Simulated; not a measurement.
All-electron atom: Pd in [Ar] 3d10 4s1.5 4p6 4d10 5s0.5 (fractional occupations, a model configuration). Method: scalar-relativistic Kohn-Sham, PBEsol, spin-polarised, spherical densities, point nucleus; open shells are filled with parallel spins first (spin-orbit coupling, left out, can overturn this in heavy ions); computed with a radial shooting solver on a logarithmic mesh with Libxc functionals.

Normalised radial functions P(r) = r R(r), r in bohr:

```
   r/bohr * 4s down, o 5s up (the largest magnitude, 1.18, reaches the edge; | marks zero, & curves that meet)
 0.001957                             o *
 0.003039                             |o *
 0.004718                             |o  *
 0.007326                             |o   *
  0.01137                             |o    *
  0.01766                             |o    *
  0.02742                             |o  *
  0.04258                            *o
  0.06611                      *    o |
   0.1027                   *       o |
   0.1594                             &
   0.2475                             |   o         *
   0.3843                             | o      *
   0.5967            *           o    |
   0.9265  *                      o   |
    1.439                *            |     o
    2.234                           * |            o
    3.468                             *           o
    5.385                             *     o
    8.361                             *o
```

4s down: eigenvalue -87.321 eV, 3 radial nodes at r = 0.0401, 0.161, 0.452 bohr, <r> = 0.944 bohr, 90 % of the charge inside 1.37 bohr. 5s up: eigenvalue -4.000 eV, 4 radial nodes at r = 0.0401, 0.160, 0.439, 1.15 bohr, <r> = 3.28 bohr, 90 % of the charge inside 5.05 bohr.

Time and hardware: the run behind this took 0.21 s on one thread (processor not recorded).
